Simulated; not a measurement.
Species: the bohrium ion Bh3+. Configuration: [Rn] 5f14 6d4.

Calculated with a radial shooting solver on a logarithmic mesh with Libxc functionals: scalar-relativistic Kohn-Sham, LDA (Slater exchange, VWN5 correlation), spin-unpolarised, spherical densities, finite nucleus; Fermi nuclear charge, rms radius 5.97 fm (estimated from 0.836 A^(1/3) + 0.57 fm).

Energy parts (hartree):
| part | energy |
|---|---|
| total | -41458.2510 |
| kinetic | 52852.2374 |
| electron-nucleus | -108595.2811 |
| Hartree | 14889.8163 |
| exchange-correlation | -605.0235 |

Orbitals (lengths in bohr, moments of r in powers of bohr; r(90%) holds 90 % of the orbital's charge):
| orbital | occ. | eigenvalue (hartree) | r(90%) | <r> | <r^2> |
|---|---|---|---|---|---|
| 1s | 2 | -6238.995 | 0.0202 | 0.01070 | 0.0001651 |
| 2s | 2 | -1242.947 | 0.0707 | 0.04486 | 0.002415 |
| 2p | 6 | -964.1109 | 0.0725 | 0.04412 | 0.002398 |
| 3s | 2 | -329.3638 | 0.172 | 0.1166 | 0.01561 |
| 3p | 6 | -254.4122 | 0.187 | 0.1247 | 0.01809 |
| 3d | 10 | -204.2380 | 0.177 | 0.1146 | 0.01533 |
| 4s | 2 | -92.12412 | 0.356 | 0.2491 | 0.07005 |
| 4p | 6 | -67.81268 | 0.397 | 0.2759 | 0.08642 |
| 4d | 10 | -48.70917 | 0.419 | 0.2848 | 0.09316 |
| 4f | 14 | -30.27869 | 0.415 | 0.2720 | 0.08551 |
| 5s | 2 | -23.41076 | 0.698 | 0.4962 | 0.2754 |
| 5p | 6 | -15.41019 | 0.807 | 0.5694 | 0.3639 |
| 5d | 10 | -8.61778 | 0.938 | 0.6489 | 0.4775 |
| 5f | 14 | -2.39857 | 1.27 | 0.8287 | 0.8097 |
| 6s | 2 | -4.65729 | 1.48 | 1.050 | 1.230 |
| 6p | 6 | -2.66857 | 1.89 | 1.319 | 1.949 |
| 6d | 4 | -1.14735 | 2.82 | 1.899 | 4.104 |

The highest occupied level is 6d at -31.221 eV. The electron density at the nucleus is 2.554e+07 e/bohr^3 (large components only). Summed over all electrons, <r^2> = 52.51 bohr^2, which gives a Langevin (diamagnetic) susceptibility term of -41.6 x 10^-6 cm^3/mol. For comparison, the ionisation energy in NIST's Atomic Spectra Database is 37.3 eV (semi-empirical). In exact Kohn-Sham theory the highest level is minus the ionisation energy, but local and semilocal functionals leave it too shallow, through self-interaction and a potential that decays too fast; potentials with the right tail come closer.

Beside tabulated values, note that spin-unpolarised runs miss the spin-polarisation part of the exchange energy of open shells, and scalar-relativistic runs lack spin-orbit coupling.

Cost: the run behind this took 0.12 s (wall time) on one thread (processor not recorded).
